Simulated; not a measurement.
`[AlH2][SiH]([SiH3])Cl` + `CCl` → `[AlH2][SiH]([SiH3])CCl` + HCl  (formal exchange of groups at the Si–Cl bond)

Gas-phase electronic energies from the program, PBE0-D4/def2-TZVP geometries. CCSD(T)/CBS is the MP2 limit (def2-TZVPP, def2-QZVPP) plus CCSD(T) − MP2 in def2-TZVPP, frozen cores. This one scheme is used for every species. DFT in def2-TZVPP. One conformer a species, not always the lowest. Close contacts that the SMILES don't draw, and that count in the energies: Cl···Al 2.56 Å in `[AlH2][SiH]([SiH3])CCl`.

| level | ΔE (kcal/mol) |
| --- | --- |
| PBE-D4 | 17.2 |
| B97M-V | 20.2 |
| BHLYP-D4 | 21.4 |
| ωB97X-V | 19.2 |
| ωB97M-V | 18.1 |
| BLYP | 22.3 |
| CCSD(T)/def2-SVP | 15.5 |
| HF/def2-TZVPP | 27.0 |

(1) What does CCSD(T)/CBS give? (Estimate.)

Largest T1 diagnostic among the species: 0.012.

Results:

(1) The calculation gave: +18.6 kcal/mol. The listed levels differ from it by -1.4, 1.6, 2.8, 0.6, -0.5, 3.7, -3.1, 8.4 kcal/mol.

From BLYP to BHLYP (50 % exact exchange), in def2-TZVPP and without D4, ΔE moves by +0.9 kcal/mol. Leaving LDA and LC-ωPBE aside and taking each functional with its dispersion term where it has one, the values, not all of them listed here, spread over 4.3 kcal/mol, from revPBE-D4 to BHLYP-D4. LDA lies −4.6 kcal/mol from PBE without D4. In def2-TZVPP, CCSD(T) changes the Hartree–Fock value by −9.4 kcal/mol (the triples alone add −1.5 kcal/mol) and MP2 changes it by −8.9 kcal/mol.

CCSD(T)/CBS has its own doubt, a few kJ/mol and more with outer-core shells, so smaller differences from it don't rank the levels.

Wall-clock times of runs on species here (2 to 13 atoms): revPBE-D4/def2-TZVPP single point (4 runs), 0.2 to 3.9 s each on 2 to 4 threads; BHLYP-D4/def2-TZVPP single point (4 runs), 0.25 to 7 s each on 2 to 4 threads; CCSD(T)/def2-QZVPP single point (2 runs), 0.95 to 28 s each on 2 threads; CCSD(T)/def2-TZVPP single point (4 runs), 0.25 s to 8.1 min each on 2 to 4 threads. They ran on AMD EPYC 9R14 or Arm Neoverse V1 (where recorded). Some hosts were shared with other jobs. The program was a development build.
